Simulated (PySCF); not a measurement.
The aim was a calculation of ethyl chloride (C₂H₅Cl), singlet, at a GFN2-xTB geometry with WB97X/def2-SVP run with PySCF.

PySCF was given this input:
```python
from pyscf import gto, scf, dft

mol = gto.M(
    atom='''
C    -0.005783    0.814080    0.003881
C     1.499375    0.645713    0.011974
Cl   -0.816446   -0.780030   -0.008581
H    -0.355827    1.333082    0.895817
H    -0.345282    1.341658   -0.887099
H     1.972005    1.625798    0.019483
H     1.818341    0.096360    0.894178
H     1.828785    0.104853   -0.871640
''',
    basis='def2-svp',
    charge=0,
    spin=0,
    verbose=4,
)

mf = dft.RKS(mol)
mf.xc = 'wb97x'
mf.omega = 0
mf.kernel()
```

What the program printed (banner, timings and long lists left out):

```
PySCF version 2.14.0

[INPUT] verbose = 4
[INPUT] num. atoms = 8
[INPUT] num. electrons = 34
[INPUT] charge = 0
[INPUT] spin (= nelec alpha-beta = 2S) = 0
[INPUT] symmetry False subgroup None
[INPUT] Mole.unit = angstrom
[INPUT] Symbol           X                Y                Z      unit          X                Y                Z       unit  Magmom
[INPUT]  1 C     -0.005783000000   0.814080000000   0.003881000000 AA   -0.010928286178   1.538388243486   0.007334027089 Bohr   0.0
[INPUT]  2 C      1.499375000000   0.645713000000   0.011974000000 AA    2.833408108020   1.220220725071   0.022627580616 Bohr   0.0
[INPUT]  3 Cl    -0.816446000000  -0.780030000000  -0.008581000000 AA   -1.542859335497  -1.474043068944  -0.016215739875 Bohr   0.0
[INPUT]  4 H     -0.355827000000   1.333082000000   0.895817000000 AA   -0.672415577726   2.519159881587   1.692848787729 Bohr   0.0
[INPUT]  5 H     -0.345282000000   1.341658000000  -0.887099000000 AA   -0.652488415742   2.535366172832  -1.676374155376 Bohr   0.0
[INPUT]  6 H      1.972005000000   1.625798000000   0.019483000000 AA    3.726549366273   3.072312953866   0.036817534085 Bohr   0.0
[INPUT]  7 H      1.818341000000   0.096360000000   0.894178000000 AA    3.436166491068   0.182094009363   1.689751526611 Bohr   0.0
[INPUT]  8 H      1.828785000000   0.104853000000  -0.871640000000 AA    3.455902790713   0.198143453339  -1.647160879216 Bohr   0.0

nuclear repulsion = 103.222987038998
number of shells = 35
number of NR pGTOs = 119
number of NR cGTOs = 71
basis = def2-svp
ecp = {}

******** <class 'pyscf.dft.rks.RKS'> ********
method = RKS
initial guess = minao
damping factor = 0
level_shift factor = 0
DIIS = <class 'pyscf.scf.diis.CDIIS'>
diis_start_cycle = 1
diis_space = 8
diis_damp = 0
SCF conv_tol = 1e-09
SCF conv_tol_grad = None
SCF max_cycles = 50
direct_scf = True
direct_scf_tol = 1e-13
XC library pyscf.dft.libxc version 7.1.2
    S. Lehtola, C. Steigemann, M. J. T. Oliveira, and M. A. L. Marques,  SoftwareX 7, 1–5 (2018)
XC functionals = wb97x
    J.-D. Chai and M. Head-Gordon,  J. Chem. Phys. 128, 084106 (2008)
radial grids:
    Treutler-Ahlrichs [JCP 102, 346 (1995); DOI:10.1063/1.469408] (M4) radial grids

becke partition: Becke, JCP 88, 2547 (1988); DOI:10.1063/1.454033
pruning grids: <function nwchem_prune>
grids dens level: 3
symmetrized grids: False
atomic radii adjust function: <function treutler_atomic_radii_adjust>
small_rho_cutoff = 0
Set gradient conv threshold to 3.16228e-05
Initial guess from minao.
tot grids = 96160
init E= -568.207699524013
  HOMO = -0.690998490206681  LUMO = -0.258921775884469  gap/eV = 11.75741
cycle= 1 E= -568.454321033745  delta_E= -0.247  |g|= 0.465  |ddm|= 3.15
  HOMO = -0.601264064871874  LUMO = 0.0367928765492427  gap/eV = 17.36241
cycle= 2 E= -568.525468553487  delta_E= -0.0711  |g|= 0.144  |ddm|= 0.619
  HOMO = -0.658266413177515  LUMO = 0.0521627801723841  gap/eV = 19.33176
cycle= 3 E= -568.532291840061  delta_E= -0.00682  |g|= 0.048  |ddm|= 0.196
  HOMO = -0.658279887474969  LUMO = 0.0481410481540303  gap/eV = 19.22269
cycle= 4 E= -568.533348996505  delta_E= -0.00106  |g|= 0.0107  |ddm|= 0.0712
  HOMO = -0.655992769954447  LUMO = 0.0521501525514063  gap/eV = 19.26955
cycle= 5 E= -568.533404788812  delta_E= -5.58e-05  |g|= 0.0031  |ddm|= 0.0174
  HOMO = -0.657011454861786  LUMO = 0.051382074760189  gap/eV = 19.27637
cycle= 6 E= -568.533411763138  delta_E= -6.97e-06  |g|= 0.00092  |ddm|= 0.00751
  HOMO = -0.657312988914288  LUMO = 0.0512923996737298  gap/eV = 19.28213
cycle= 7 E= -568.53341242009  delta_E= -6.57e-07  |g|= 0.000253  |ddm|= 0.00214
  HOMO = -0.657344247300269  LUMO = 0.0512917294402992  gap/eV = 19.28297
cycle= 8 E= -568.533412474315  delta_E= -5.42e-08  |g|= 5.56e-05  |ddm|= 0.000695
  HOMO = -0.657356119846257  LUMO = 0.0512876769840513  gap/eV = 19.28318
cycle= 9 E= -568.533412476263  delta_E= -1.95e-09  |g|= 1.23e-05  |ddm|= 0.000149
  HOMO = -0.65735716999784  LUMO = 0.051287829906614  gap/eV = 19.28321
cycle= 10 E= -568.533412476359  delta_E= -9.65e-11  |g|= 3.79e-06  |ddm|= 2.46e-05
  HOMO = -0.657357569979057  LUMO = 0.0512875671521025  gap/eV = 19.28322
Extra cycle  E= -568.533412476366  delta_E= -6.59e-12  |g|= 1.84e-06  |ddm|= 4.89e-06
converged SCF energy = -568.533412476366
```

### Question
Find the mistake and give the fix.

### Answer
mf.omega = 0 was set on a range-separated functional. The run ends without an error, but with the wrong result: -568.53341 Eh against -539.19922 Eh for the correct input (-29.33 Eh). Mend: drop the line.
```diff
 mf.xc = 'wb97x'
-mf.omega = 0
 mf.kernel()
```
